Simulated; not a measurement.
Reactions of CH7AsSi (`C[SiH2][AsH2]`).

Program: an electronic-structure code. Geometries: PBE0-D4/def2-TZVP. ΔE: electronic, gas phase. CCSD(T)/CBS is the MP2 limit (def2-TZVPP, def2-QZVPP) plus CCSD(T) − MP2 in def2-TZVPP, frozen cores. This one scheme is used for every species. For As outer-core shells are correlated without core-valence functions, which leaves a few kJ/mol of doubt a bond. Scalar relativity is left out up to krypton. One conformer a species, not always the lowest.

**Question.** Order these by ΔE at CCSD(T)/CBS, lowest first. (Best estimate.)
A. `C[SiH2][AsH2]` + `[OH][AlH][OH]` → `C[SiH2][AlH][OH]` + `O[AsH2]`
B. `C[SiH2][AsH2]` + `OC(F)F` → `C[SiH2]OC(F)F` + `[AsH3]`
C. `C[SiH2][AsH2]` + `O[SiH3]` → `[SiH3]O[AsH2]` + `C[SiH3]`
D. `C[SiH2][AsH2]` + `N[SiH](N)O` → `C[SiH2][SiH](N)O` + `N[AsH2]`
E. `C[SiH2][AsH2]` + `CSS` → `C[SiH2]SSC` + `[AsH3]`
F. `C[SiH2][AsH2]` + `CBS` → `CBS[SiH2]C` + `[AsH3]`
G. `C[SiH2][AsH2]` + `CCB1CC1` → `[AsH2]CB1CC1` + `C[SiH2]C`
H. `C[SiH2][AsH2]` + `O[SiH2]F` → `[AsH3]` + `C[SiH2]O[SiH2]F`

**Answer.** H (-81.2 kJ/mol), B (-55.0 kJ/mol), E (-35.7 kJ/mol), F (-26.7 kJ/mol), G (-13.2 kJ/mol), C (+60.9 kJ/mol), D (+159.8 kJ/mol), A (+211.1 kJ/mol).

Largest T1 diagnostic: 0.013, for `CBS`.

Wall-clock times of runs on species here: CCSD(T)/def2-QZVPP single point (2 runs), 23 s to 2.5 min each. They ran on 2 to 4 threads of Intel Xeon 6975P-C (where recorded). Some shared hosts; development build.
